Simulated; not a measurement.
Species: the bromine ion Br+. Configuration: [Ar] 3d8 4s2 4p4 5p2 (not the ground configuration). Calculated with a radial shooting solver on a logarithmic mesh with Libxc functionals: Dirac Kohn-Sham, LDA (Slater exchange, Perdew-Wang correlation), spin-unpolarised, spherical densities, finite nucleus; open shells fill j = l - 1/2 first; Fermi nuclear charge, rms radius 4.1629 fm.

X-ray form factor f0, the Fourier transform of the density (f0(0) = 34):

sin(theta)/lambda (1/angstrom),f0 (electrons)
0.05,32.894
0.1,30.691
0.15,28.640
0.2,26.775
0.25,24.931
0.3,23.153
0.4,20.083
0.5,17.630
0.6,15.534
0.8,11.987
1,9.361
1.25,7.346
1.5,6.239
2,4.945

The calculation behind this took 0.16 s of wall time on one thread (processor not recorded).
